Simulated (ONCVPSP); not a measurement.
**Cutoff test, Cr (Z = 24), ONCV**

Cr, optimised norm-conserving Vanderbilt (ONCV), made with ONCVPSP 4.0.1 (Wu-Cohen, fully relativistic). Core [Ne], reference 3s2 3p6 3d5.5 4s0.5. Waves: 3s+4s: rc 1.45 bohr, ncon 4, nbas 9, qcut 8.7 1/bohr, 3 projectors, debl 2.6 Ha; 3p: rc 0.95 bohr, ncon 4, nbas 9, qcut 10.1 1/bohr, 3 projectors, debl 2.2 Ha; 3d: rc 1.75 bohr, ncon 4, nbas 9, qcut 7.4 1/bohr, 2 projectors, debl 2.3 Ha. Local part: polynomial inside 0.90 bohr (lpopt 2, dvloc0 0 Ha). Core correction: none.

Open shells are filled in proportion to 2j + 1.

**Question.** For each optimised wave give the share of its norm inside rc, the residual kinetic energy above qcut (Ha) and the cutoffs (Ha) for errors of 10, 1, 0.1 and 0.01 mHa per electron.

**Answer.**

| wave | norm inside rc | residual KE | 10 mHa | 1 mHa | 0.1 mHa | 0.01 mHa |
| --- | --- | --- | --- | --- | --- | --- |
| 3s | 0.930 | 1.3e-06 | 17.6 | 25.1 | 30.1 | 34.1 |
| 4s | 0.032 | 6.3e-07 | 5.4 | 19.6 | 27.2 | 32.5 |
| s projector 3 | 0.064 | 5.8e-06 | 15.3 | 25.4 | 31.8 | 37.0 |
| 3p j=3/2 | 0.538 | 1.6e-04 | 18.8 | 37.3 | 69.7 | 278.8 |
| p projector 2 j=3/2 | 0.072 | 4.1e-05 | 16.3 | 22.3 | 45.6 | 92.7 |
| p projector 3 j=3/2 | 0.052 | 8.2e-05 | 17.8 | 23.9 | 49.2 | 148.3 |
| 3p j=1/2 | 0.548 | 1.6e-04 | 19.2 | 36.4 | 69.2 | 279.0 |
| p projector 2 j=1/2 | 0.072 | 4.0e-05 | 16.6 | 22.6 | 45.3 | 88.6 |
| p projector 3 j=1/2 | 0.052 | 7.8e-05 | 18.1 | 24.2 | 48.8 | 143.6 |
| 3d j=5/2 | 0.668 | 2.8e-04 | 21.0 | 25.1 | 63.0 | not reached |
| d projector 2 j=5/2 | 0.160 | 2.2e-03 | 23.9 | 34.9 | 114.5 | 131.8 |
| 3d j=3/2 | 0.673 | 2.8e-04 | 21.1 | 25.1 | 62.1 | not reached |
| d projector 2 j=3/2 | 0.160 | 2.3e-03 | 24.0 | 35.4 | 114.6 | 131.9 |

The occupied waves need 37 Ha and 70 Ha for 1 and 0.1 mHa. 2 of 4 tests not solved or not reliable.

The ONCVPSP run behind this needed 9.4 s of wall time on one thread (processor not recorded).
